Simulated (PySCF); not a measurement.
**What the low excited states add to the polarisability**

C5H4O2.
SMILES with atom numbers: `[O:1]=[CH:2][c:3]1[cH:4][cH:5][cH:6][o:7]1` (hydrogens: H8 on C2; H9 on C4; H10 on C5; H11 on C6)

Cartesian coordinates in Å at the GFN2-xTB level; atoms count from 1:
```xyz
11
C5H4O2 angstrom
O     -2.720    0.963    0.311
C     -2.053   -0.022    0.107
C     -0.609   -0.047    0.022
C      0.327    0.960    0.143
C      1.582    0.353   -0.029
C      1.328   -0.975   -0.243
O      0.021   -1.225   -0.214
H     -2.511   -1.020   -0.034
H      0.114    1.992    0.331
H      2.541    0.828    0.001
H      1.985   -1.804   -0.420
```

Method used: PySCF, TDDFT CAM-B3LYP/def2-SVPD, vertical, gas phase, core orbitals frozen in the response.

Excitation energies and transition dipoles (atomic units, axes of the coordinates) of those of the lowest 8 singlets that add 0.02 au or more to the mean polarisability:

| state | ΔE (hartree) | μx | μy | μz |
| --- | --- | --- | --- | --- |
| S2 | 0.1850 | -1.712 | 0.316 | 0.148 |
| S3 | 0.2295 | 0.141 | 0.330 | 0.049 |
| S4 | 0.2558 | 0.008 | -0.023 | 0.144 |
| S5 | 0.2647 | -0.061 | -0.808 | -0.134 |
| S6 | 0.2839 | -0.001 | 0.016 | -0.274 |
| S7 | 0.2841 | -0.100 | 0.206 | -0.007 |
| S8 | 0.2853 | 0.007 | -0.028 | 0.213 |

Problem. What does each state add to αxx, αyy and αzz, and how do the sums compare with the full static tensor?

Solution. Each state adds 2 μα² / ΔE.

```
        state  αxx (au)  αyy (au)  αzz (au)
           S2     31.68      1.08      0.24
           S3      0.17      0.95      0.02
           S4      0.00      0.00      0.16
           S5      0.03      4.93      0.13
           S6      0.00      0.00      0.53
           S7      0.07      0.30      0.00
           S8      0.00      0.01      0.32
 all 8 states      32.0       7.3       1.4
full response      91.6      64.0      39.5
    share (%)        35        11         4
```

The rest comes from the higher roots of the same response equations.

Problem. Give the full tensor and its principal values.

Solution. In au, rows and columns x, y, z:
```
x   91.6 -6.6 -4.0
y   -6.6 64.0  4.7
z   -4.0  4.7 39.5
```
Principal values 38.5, 63.0 and 93.6 au; mean 65.0 au (9.64 Å³).

Problem. By how much does the contribution of these states grow at 632.8 nm?

Solution. With ω = 0.0720 hartree each state's term in the mean polarisability goes from f / ΔE² to f / (ΔE² − ω²), f = (2/3) ΔE |μ|²; the sum over all 8 states goes from 13.55 to 15.73 au, a rise of 2.18 au.

One conformer stands for the species.

Timing: the TDDFT CAM-B3LYP/def2-SVPD run behind this (11 atoms in its input) took 30 s of wall time on one thread (processor not recorded).
